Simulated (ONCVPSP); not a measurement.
## lead (Pb): ONCV pseudisation with LDA (Perdew-Wang 92), fully relativistic reference atom.

| Property | Result |
| --- | --- |
| Element | Pb |
| Generator | ONCVPSP 4.0.1 |
| Type | optimised norm-conserving Vanderbilt (ONCV) |
| Functional | LDA (Perdew-Wang 92) |
| Relativity | fully relativistic |
| Frozen core | [Xe] 4f14 5d10 |
| Valence charge | 4 |
| Reference configuration | 6s2 6p2 |
| Partial waves | 6s: rc 1.75 bohr, ncon 4, nbas 7, qcut 4.2 1/bohr, 2 projectors, debl 2.7 Ha; 6p: rc 2.50 bohr, ncon 4, nbas 7, qcut 3.7 1/bohr, 2 projectors, debl 2.8 Ha |
| Local potential | polynomial inside 1.55 bohr (lpopt 5, dvloc0 3 Ha) |
| Core correction | Teter function, fcfact 2.7, rcfact 1.35 |

Open shells are filled in proportion to 2j + 1.

All-electron outer shells of the reference configuration (LDA (PZ), scalar-relativistic, ld1.x):

```tsv
shell	level (eV)	outermost node (bohr)	outermost maximum (bohr)
5p	-85.96	0.49	0.88
5d	-21.29	0.52	1.07
6s	-12.32	1.01	1.95
6p	-3.71	1.18	2.63
```

(1) Estimate the cutoffs (Ha) at which the residual kinetic energy of the hardest occupied pseudo-wave falls to 1 and 0.1 mHa per electron.

(2) Does the potential have ghost states?

(3) Which valence shell sets the plane-wave cutoff?

Answers

(1) 19 Ha and 39 Ha.

(2) Ghosts flagged at negative energy: s at -30.4 eV; GHOST(+) flagged for p3/2 at 93.7 eV, p1/2 at 116.2 eV, s at 389.3 eV. A true bound ghost makes a file unfit for plane-wave use.

(3) 6s: 19 Ha for 1 mHa per electron, against 6 Ha for 6p.

4 of 4 tests not solved or not reliable.

Time and hardware: the ONCVPSP run behind this took 7 s of wall time on one thread (processor not recorded).
